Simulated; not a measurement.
The same path of CH₇NOSi (11 atoms, charge 0, multiplicity 1) was run twice with different band settings. Lost on the way: Si1–H5. Made: N2–H5.

Computed with RKS PBE0-D4/6-31G* in the program.

Relaxed end points:

```xyz
11
Properties=species:S:1:pos:R:3
Si 0.137 -0.008 0.154
N 0.771 0.161 1.742
H 0.292 0.693 2.455
H 1.387 -0.532 2.142
H 1.214 -0.698 -0.614
H -0.207 1.331 -0.375
O -1.282 -0.858 -0.012
C -1.345 -2.229 0.302
H -1.156 -2.412 1.370
H -2.350 -2.591 0.065
H -0.620 -2.815 -0.282
```

```xyz
11
Properties=species:S:1:pos:R:3
Si 0.042 0.153 -0.548
N 0.992 -0.058 1.333
H 0.435 -0.584 2.005
H 1.195 0.857 1.734
H 1.877 -0.546 1.207
H -1.172 0.669 0.269
O -0.396 -1.486 -0.615
C -1.337 -2.102 0.217
H -0.860 -2.547 1.108
H -2.108 -1.396 0.562
H -1.829 -2.918 -0.325
```

Common settings: movable images 5; climbing image yes; spring 5.0 eV/Å²; optimiser quadratic models (default); start path through a guess of the saddle point; iteration limit 60; end points relaxed.

| run | force threshold |
| --- | --- |
| 1 | 0.05 eV/Å |
| 2 | 0.5 eV/Å |

**Question.** What does each run give, and how far can it be trusted?

**Answer.** Run 1: converged after 27 iterations, highest image 3.177 eV above the first end. The profile has 2 maxima (images 2, 4) with wells between them (image 3): this band takes more than one step, which may be the mechanism or a detour left from its start path. Neighbouring images differ by up to 3.2 eV, so the band resolves the path poorly. A vibrational analysis at the climbing image gives one clearly imaginary mode, 1546i cm⁻¹: a first-order saddle point.
Run 2: converged after 16 iterations, highest image 3.225 eV above the first end. The threshold of 0.5 eV/Å is loose, so the images may lie well off the minimum-energy path. The profile has 2 maxima (images 2, 4) with wells between them (image 3): this band takes more than one step, which may be the mechanism or a detour left from its start path. Neighbouring images differ by up to 3.2 eV, so the band resolves the path poorly. The order of the point at the top wasn't checked.
The orbitals stay closed-shell, which can raise the energy where a bond breaks towards radicals; this wasn't checked here.

Wall times: PBE0-D4/6-31G* relaxation (2 runs, 11 atoms), 43 s to 1.9 min each; PBE0-D4/6-31G* vibrational analysis, 2.7 min; PBE0-D4/6-31G* path search (2 runs, 11 atoms), 4.7 to 7.7 min each. They ran on one thread of Arm Neoverse V1. Launch command: `dft run input.yaml --threads 1 --pin off --max-ram 2048MiB --backend cpu --events-out ev --progress --plain --runs-dir out`. Each time covers all that its run computed. The hosts were shared, and the program was a development build.
